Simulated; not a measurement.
Neutral oganesson, [Rn] 5f14 6d10 7s2 7p6. Method: non-relativistic Kohn-Sham, exchange-only PBE, spin-polarised, spherical densities, point nucleus; computed with a radial shooting solver on a logarithmic mesh with Libxc functionals. Every spin shell is full or empty, so the densities are truly spherical. Functionals are evaluated on that one density, not self-consistently. Rank these exchange functionals by their error against the exact value of the orbitals, and give that value: LDA, B88, PBEsol, WC, AM05, B86b, G96, EV93, TPSS, SCAN, MS2, Tao-Mo, TASK, MVS.

Answer. Exact: -645.688 hartree. From best to worst, with 100 (|E| - |E exact|)/|E exact| (equal figures are ties): B88 +0.01, MVS -0.02, B86b -0.07, SCAN -0.09, G96 +0.45, TPSS -0.54, WC -0.56, EV93 -0.63, MS2 -0.72, Tao-Mo -0.85, PBEsol -1.57, TASK -1.61, AM05 -3.09, LDA -3.22.

The calculation behind this needed 0.4 s on one thread (processor not recorded).
